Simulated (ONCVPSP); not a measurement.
## Pseudopotential generation for Bk: ONCV, PBE, scalar-relativistic.

ONCVPSP 4.0.1 was run on this input:

```
# ATOM AND REFERENCE CONFIGURATION
# atsym  z   nc   nv     iexc    psfile
  Bk 97.00   14    4        4      upf
#
#   n    l    f
    1    0    2.00
    2    0    2.00
    2    1    6.00
    3    0    2.00
    3    1    6.00
    3    2   10.00
    4    0    2.00
    4    1    6.00
    4    2   10.00
    4    3   14.00
    5    0    2.00
    5    1    6.00
    5    2   10.00
    6    0    2.00
    5    3    8.50
    6    1    6.00
    6    2    0.50
    7    0    2.00
#
# PSEUDOPOTENTIAL AND OPTIMIZATION
# lmax
    3
#
#   l,   rc,      ep,       ncon, nbas, qcut
    0    3.20    0.00    4    7    1.80
    1    1.90    0.00    4    8    4.10
    2    3.80    0.00    4    9    4.70
    3    1.35    0.00    4    9   14.60
#
# LOCAL POTENTIAL
# lloc, lpopt,  rc(5),   dvloc0
    4    5    1.15    0.00
#
# VANDERBILT-KLEINMAN-BYLANDER PROJECTORs
# l, nproj, debl
    0    1    2.50
    1    2    3.40
    2    3    2.20
    3    2    1.40
#
# MODEL CORE CHARGE
# icmod, fcfact, rcfact
    3    5.00    1.15
#
# LOG DERIVATIVE ANALYSIS
# epsh1, epsh2, depsh
   -2.00    5.00    0.02
#
# OUTPUT GRID
# rlmax, drl
    6.00    0.01
#
# TEST CONFIGURATIONS
# ncnf
    4
# nvcnf
#   n    l    f
    4
    5    3    9.00
    6    1    6.00
    6    2    0.00
    7    0    2.00
#
    4
    5    3    9.00
    6    1    6.00
    6    2    0.00
    7    0    1.00
#
    4
    5    3    9.00
    6    1    6.00
    6    2    0.00
    7    0    0.00
#
    4
    5    3    8.00
    6    1    6.00
    6    2    1.00
    7    0    1.00
#
```

Command:

```bash
oncvpsp.x < Bk.dat > Bk.out
```

The program printed (shortened: citation, most of the input echo, consistency checks and plot data are left out):

```
ONCVPSP  (Optimized Norm-Conservinng Vanderbilt PSeudopotential)
scalar-relativistic version 4.0.1

#   n    l    f        energy (Ha)
    1    0    2.00    -4.8646754E+03
    2    0    2.00    -9.2850318E+02
    2    1    6.00    -7.5488429E+02
    3    0    2.00    -2.3841333E+02
    3    1    6.00    -1.9086966E+02
    3    2   10.00    -1.5325267E+02
    4    0    2.00    -6.2649025E+01
    4    1    6.00    -4.7171089E+01
    4    2   10.00    -3.2855473E+01
    4    3   14.00    -1.8104796E+01
    5    0    2.00    -1.4271063E+01
    5    1    6.00    -9.3687140E+00
    5    2   10.00    -4.5525159E+00
    6    0    2.00    -2.0696562E+00
    5    3    8.50    -2.0559393E-01
    6    1    6.00    -9.2602428E-01
    6    2    0.50    -5.2589914E-02
    7    0    2.00    -1.5871925E-01

Reference configufation results
  iterations    34
  all-electron total energy (Ha)   -3.20773827D+04

Begin loop to  construct optimized pseudo wave functions
and semi-local pseudopoentials for all angular momenta

Calculating optimized projector #   1

 for l=   0

    Fraction of norm inside rc  0.343209
    Optimizing pswf for qcut=   1.80 a_B^-1,  ecut=   1.63 Ha
    Residual kinetic energy error=  3.36D-03 Ha

    Energy error per electron        Cutoff
         Ha          eV             Ha
         0.01000     0.27211        1.19
         0.00100     0.02721        3.46
         0.00010     0.00272        9.75
         0.00001     0.00027       11.80

   Wellstate for l =  1  n =  8
     eigenvalue =   2.4740
     asymptotic potential =   2.9740
     half-point radius =  3.3838

Calculating optimized projector #   1

 for l=   1

    Fraction of norm inside rc  0.701535
    Optimizing pswf for qcut=   4.09 a_B^-1,  ecut=   8.37 Ha
    Residual kinetic energy error=  4.69D-03 Ha

    Energy error per electron        Cutoff
         Ha          eV             Ha
         0.01000     0.27211        4.56
         0.00100     0.02721       33.26
         0.00010     0.00272       56.25
         0.00001     0.00027       73.67

Calculating optimized projector #   2

 for l=   1

    Fraction of norm inside rc  0.104043
    Optimizing pswf for qcut=   4.09 a_B^-1,  ecut=   8.37 Ha
    Residual kinetic energy error=  1.78D-02 Ha

    Energy error per electron        Cutoff
         Ha          eV             Ha
         0.01000     0.27211        9.65
         0.00100     0.02721       31.43
         0.00010     0.00272       66.12
         0.00001     0.00027       75.25

   Wellstate for l =  2  n = 10
     eigenvalue =   2.1474
     asymptotic potential =   2.6474
     half-point radius =  7.1264

   Wellstate for l =  2  n = 11
     eigenvalue =   4.3474
     asymptotic potential =   4.8474
     half-point radius =  5.9675

Calculating optimized projector #   1

 for l=   2

    Fraction of norm inside rc  0.664925
    Optimizing pswf for qcut=   4.70 a_B^-1,  ecut=  11.07 Ha
    Residual kinetic energy error=  1.07D-09 Ha

    Energy error per electron        Cutoff
         Ha          eV             Ha
         0.01000     0.27211        3.85
         0.00100     0.02721        5.45
         0.00010     0.00272        6.82
         0.00001     0.00027        8.03

Calculating optimized projector #   2

 for l=   2

    Fraction of norm inside rc  0.177262
    Optimizing pswf for qcut=   4.70 a_B^-1,  ecut=  11.07 Ha
    Residual kinetic energy error=  2.63D-08 Ha

    Energy error per electron        Cutoff
         Ha          eV             Ha
         0.01000     0.27211        5.48
         0.00100     0.02721        6.94
         0.00010     0.00272        8.09
         0.00001     0.00027        8.82

Calculating optimized projector #   3

 for l=   2

    Fraction of norm inside rc  0.196312
    Optimizing pswf for qcut=   4.70 a_B^-1,  ecut=  11.07 Ha
    Residual kinetic energy error=  1.62D-04 Ha

    Energy error per electron        Cutoff
         Ha          eV             Ha
         0.01000     0.27211        7.02
         0.00100     0.02721        7.95
         0.00010     0.00272       12.46
         0.00001     0.00027       20.14

   Wellstate for l =  3  n =  6
     eigenvalue =   1.1944
     asymptotic potential =   1.6944
     half-point radius =  3.2777

Calculating optimized projector #   1

 for l=   3

    Fraction of norm inside rc  0.685922
    Optimizing pswf for qcut=  14.60 a_B^-1,  ecut= 106.63 Ha
    Residual kinetic energy error=  5.79D-08 Ha

    Energy error per electron        Cutoff
         Ha          eV             Ha
         0.01000     0.27211       57.66
         0.00100     0.02721       69.98
         0.00010     0.00272       80.31
         0.00001     0.00027       88.82

Calculating optimized projector #   2

 for l=   3

    Fraction of norm inside rc  0.100137
    Optimizing pswf for qcut=  14.60 a_B^-1,  ecut= 106.63 Ha
    Residual kinetic energy error=  6.76D-09 Ha

    Energy error per electron        Cutoff
         Ha          eV             Ha
         0.01000     0.27211       50.90
         0.00100     0.02721       65.10
         0.00010     0.00272       76.86
         0.00001     0.00027       86.42

Construct Vanderbilt / Kleinmman-Bylander projectors

B matrix Hermiticity error, ll=   1
   1   2   -4.7192E-04

  Orthonormal projector coefficients  1.3123E+01  2.2362E+00

B matrix Hermiticity error, ll=   2
   1   2   -7.2330E-05
   1   3    2.1026E-04
   2   3    1.1189E-04

  Orthonormal projector coefficients  7.5990E+00  6.3324E-01 -2.9921E-01

B matrix Hermiticity error, ll=   3
   1   2    3.1100E-04

  Orthonormal projector coefficients -5.2992E+00 -1.3169E+00

Model core correction analysis
  based on d2Exc/dn_idn_j

d2excae - all-electron derivatives

   -1.536554D-02   -1.117247D-02   -3.431800D-03   -1.951416D-03
   -1.117228D-02   -1.969330D-02   -8.053598D-03   -3.231756D-03
   -3.431655D-03   -8.053451D-03   -1.642870D-02   -1.820177D-02
   -1.951063D-03   -3.230873D-03   -1.819939D-02   -2.441302D-02

d2excps - pseudofunction derivatives with no core correction

   -3.048065D-02   -1.661174D-02   -4.030343D-03   -1.772762D-03
   -1.661169D-02   -2.155788D-02   -8.618071D-03   -3.878995D-03
   -4.030193D-03   -8.617958D-03   -1.679213D-02   -1.871698D-02
   -1.772375D-03   -3.878079D-03   -1.871444D-02   -2.462952D-02

rms 2nd derivative error    4.287199E-03

rmatch, rhocmatch    1.0916    8.7383

Teter function model core charge with specified parameters

d2excps - pseudofunction derivatives with core correction

   -2.227250D-02   -1.459845D-02   -3.926242D-03   -1.749236D-03
   -1.459824D-02   -2.098074D-02   -8.613094D-03   -3.881322D-03
   -3.926083D-03   -8.612968D-03   -1.680190D-02   -1.871883D-02
   -1.748847D-03   -3.880403D-03   -1.871629D-02   -2.462905D-02

rms 2nd derivative error    2.173697E-03

Pseudoatom total energy  -84.916410

Diagnostic tests using Vanderbilt-Kleinman-Bylander pseudopotentials
  1 or more projectors used as specified by nproj input data

   l    rcore       rmatch      e in        delta e   norm test  slope test

   0   3.2040204   3.3013014  -0.1587192  -0.0000002   1.0000001   1.0000359

   1   1.9040176   1.9618277  -0.9260243  -0.0000064   1.0000654   1.0000775
   1   1.9040176   1.9618277   2.4739757   0.0000668   1.0001649   1.0001649

   2   3.8109804   3.9266900  -0.0525899  -0.0000000   1.0000153   1.0000167
   2   3.8109804   3.9266900   2.1474101   0.0000098   1.0000789   1.0000789
   2   3.8109804   3.9266900   4.3474101   0.0000220   0.9991515   0.9991515

   3   1.3538983   1.3950056  -0.2055939  -0.0000151   1.0002367   1.0001882
   3   1.3538983   1.3950056   1.1944061  -0.0000697   1.0005531   1.0005531

 Testing for bound ghosts
   n   l    E NL Schr. Eq   E Basis Diag.   E Cutoff

       0                      -14.947356     12.16  WARNING - GHOST(-)
       0                       -3.113414     12.16  WARNING - GHOST(-)
   1   0       -0.158719       -0.157527     12.16

   2   1       -0.926031       -0.925931     83.51

   3   2       -0.052590       -0.052042     38.15

   4   3       -0.205609       -0.201527    269.25

 Testing for highly-localized positive-energy ghosts
       l    <radius>/rc     E Basis Diag.   E Cutoff

       1        0.267947        1.324967     83.51  WARNING - GHOST(+)

       2        0.719705        4.206750     38.15  WARNING - GHOST(+)

Test configuration 0

   n   l     f        eae           eps        diff
   1   0  2.0000-4864.67542310
   2   0  2.0000 -928.50317980
   2   1  6.0000 -754.88429129
   3   0  2.0000 -238.41333048
   3   1  6.0000 -190.86965748
   3   2 10.0000 -153.25267057
   4   0  2.0000  -62.64902528
   4   1  6.0000  -47.17108873
   4   2 10.0000  -32.85547255
   4   3 14.0000  -18.10479592
   5   0  2.0000  -14.27106349
   5   1  6.0000   -9.36871404
   5   2 10.0000   -4.55251588
   6   0  2.0000   -2.06965618
   5   3  8.5000   -0.20559393   -0.20560907   -1.51D-05
   6   1  6.0000   -0.92602428   -0.92603064   -6.36D-06
   6   2  0.5000   -0.05258991   -0.05258994   -2.10D-08
   7   0  2.0000   -0.15871925   -0.15871948   -2.28D-07

    Total energies and differences
      AE_ref= -3.20773827D+04  AE_tst= -3.20773827D+04  dif=  0.00D+00
      PS_ref= -8.49164096D+01  PS_tst= -8.49164096D+01  dif= -1.56D-13
      PSP excitation error=  1.56D-13

Test configuration 1

   n   l     f        eae           eps        diff
   1   0  2.0000-4864.58584442
   2   0  2.0000 -928.40977133
   2   1  6.0000 -754.79109280
   3   0  2.0000 -238.31510561
   3   1  6.0000 -190.77141757
   3   2 10.0000 -153.15464491
   4   0  2.0000  -62.55132195
   4   1  6.0000  -47.07353078
   4   2 10.0000  -32.75790856
   4   3 14.0000  -18.00672902
   5   0  2.0000  -14.17424975
   5   1  6.0000   -9.27347793
   5   2 10.0000   -4.46069164
   6   0  2.0000   -2.00122181
   5   3  9.0000   -0.13144074   -0.12886066    2.58D-03
   6   1  6.0000   -0.87225414   -0.87083458    1.42D-03
   7   0  2.0000   -0.14471630   -0.14550154   -7.85D-04

    Total energies and differences
      AE_ref= -3.20773827D+04  AE_tst= -3.20774464D+04  dif= -6.37D-02
      PS_ref= -8.49164096D+01  PS_tst= -8.49786144D+01  dif= -6.22D-02
      PSP excitation error= -1.53D-03

Test configuration 2

   n   l     f        eae           eps        diff
   1   0  2.0000-4864.82553580
   2   0  2.0000 -928.64849534
   2   1  6.0000 -755.02983899
   3   0  2.0000 -238.55297751
   3   1  6.0000 -191.00928573
   3   2 10.0000 -153.39253749
   4   0  2.0000  -62.78932500
   4   1  6.0000  -47.31155347
   4   2 10.0000  -32.99592215
   4   3 14.0000  -18.24465272
   5   0  2.0000  -14.41235952
   5   1  6.0000   -9.51180333
   5   2 10.0000   -4.69942505
   6   0  2.0000   -2.24254103
   5   3  9.0000   -0.37084121   -0.36633659    4.50D-03
   6   1  6.0000   -1.11325092   -1.11115975    2.09D-03
   7   0  1.0000   -0.33977471   -0.34122187   -1.45D-03

    Total energies and differences
      AE_ref= -3.20773827D+04  AE_tst= -3.20772066D+04  dif=  1.76D-01
      PS_ref= -8.49164096D+01  PS_tst= -8.47375252D+01  dif=  1.79D-01
      PSP excitation error= -2.82D-03

Test configuration 3

psatom: WARNING lschvkbb convergence error n,l,iter=   3   2   4
ea(ii),et,emin,emax -5.673102E-02 -6.240412E-02 -6.240412E-02 -6.240412E-02
run_config: WARNING for fully non-local PS atom, stg. 1
 WARNING no output for configuration 4

Test configuration 4

   n   l     f        eae           eps        diff
   1   0  2.0000-4865.00568850
   2   0  2.0000 -928.83667674
   2   1  6.0000 -755.21754909
   3   0  2.0000 -238.75211172
   3   1  6.0000 -191.20845149
   3   2 10.0000 -153.59117813
   4   0  2.0000  -62.98710491
   4   1  6.0000  -47.50896496
   4   2 10.0000  -33.19331705
   4   3 14.0000  -18.44321352
   5   0  2.0000  -14.60760223
   5   1  6.0000   -9.70331109
   5   2 10.0000   -4.88298085
   6   0  2.0000   -2.37363960
   5   3  8.0000   -0.51685385   -0.51733877   -4.85D-04
   6   1  6.0000   -1.21417475   -1.21440430   -2.30D-04
   6   2  1.0000   -0.28597194   -0.28537578    5.96D-04
   7   0  1.0000   -0.36871886   -0.36727715    1.44D-03

    Total energies and differences
      AE_ref= -3.20773827D+04  AE_tst= -3.20770249D+04  dif=  3.58D-01
      PS_ref= -8.49164096D+01  PS_tst= -8.45597855D+01  dif=  3.57D-01
      PSP excitation error=  1.13D-03
```

Note: ghosts flagged at negative energy: s at -406.7 eV, s at -84.7 eV; GHOST(+) flagged for p at 36.1 eV, d at 114.5 eV. A true bound ghost makes a file unfit for plane-wave use.

The run took about 10 s on one core of a shared server CPU.
